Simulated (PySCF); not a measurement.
Cl2GaH3S, neutral, multiplicity 1. Atoms are numbered in the order given.

```xyz
7

Ga     0.5977    -0.3271     0.0000
H      2.1432    -0.2914     0.0000
Cl    -0.4997    -0.8371     1.8098
Cl    -0.4997    -0.8371    -1.8098
S     -0.1051     2.1900     0.0000
H     -1.0003     1.9270     0.9820
H     -1.0003     1.9270    -0.9820
```
Charge 0, spin multiplicity 1.

Geometry optimised at r2SCAN-D4/def2-SVP. The structure was generated by enumeration; whether it is a known compound was not checked.

The numbers are results of PySCF 2.14.0 with TDA-M06-2X/def2-SVPD, not measurements.

Vertical excitations. Gas-phase values at a fixed geometry. State labels are in the subgroup Cs.

Estimate the UV-visible absorptions. (Estimate from the structure and the level; the computed values follow.)


| state | symmetry | energy (eV) | λ (nm) | f | main pairs |
|---|---|---|---|---|---|
| S1 | A" | 6.55 | 189 | 0.001 | HOMO→LUMO+1 53 %, HOMO−2→LUMO+1 24 %, HOMO−5→LUMO+1 16 % |
| S2 | A' | 7.27 | 171 | 0.016 | HOMO→LUMO 53 %, HOMO→LUMO+2 17 %, HOMO−2→LUMO 15 % |
| S3 | A' | 7.35 | 169 | 0.091 | HOMO→LUMO+2 52 %, HOMO→LUMO+3 14 %, HOMO−2→LUMO+2 13 % |
| S4 | A" | 7.38 | 168 | 0.013 | HOMO−1→LUMO+3 34 %, HOMO−1→LUMO+2 24 %, HOMO−2→LUMO+1 11 %, HOMO→LUMO+1 6 % |
| S5 | A' | 7.48 | 166 | 0.176 | HOMO→LUMO+3 56 %, HOMO→LUMO+2 13 % |
| S6 | A" | 7.57 | 164 | 0.011 | HOMO−1→LUMO+2 48 %, HOMO−1→LUMO+3 27 % |
| S7 | A" | 7.61 | 163 | 0.001 | HOMO−3→LUMO+3 49 %, HOMO−3→LUMO+2 11 %, HOMO−1→LUMO+2 10 % |
| S8 | A' | 7.65 | 162 | 0.185 | HOMO−2→LUMO+3 33 %, HOMO−2→LUMO+2 22 %, HOMO−1→LUMO+1 12 %, HOMO−3→LUMO+1 9 % |
| S9 | A" | 7.77 | 159 | 0.023 | HOMO−2→LUMO+1 34 %, HOMO−1→LUMO 21 %, HOMO→LUMO+1 20 %, HOMO−3→LUMO+3 6 % |
| S10 | A" | 7.78 | 159 | 0.001 | HOMO−1→LUMO 58 %, HOMO−1→LUMO+3 12 % |
| T1 | A" | 6.25 | 198 | 0 | HOMO→LUMO+1 47 %, HOMO−2→LUMO+1 24 %, HOMO−5→LUMO+1 19 % |
| T2 | A' | 6.67 | 186 | 0 | HOMO→LUMO+2 50 %, HOMO→LUMO+3 9 % |
| T3 | A' | 6.87 | 181 | 0 | HOMO→LUMO 24 %, HOMO→LUMO+3 23 %, HOMO−2→LUMO+3 12 %, HOMO−2→LUMO+2 8 % |
| T4 | A' | 6.96 | 178 | 0 | HOMO→LUMO+3 29 %, HOMO→LUMO+2 23 %, HOMO→LUMO 18 %, HOMO−2→LUMO 6 % |
Triplets are in the Tamm–Dancoff approximation.
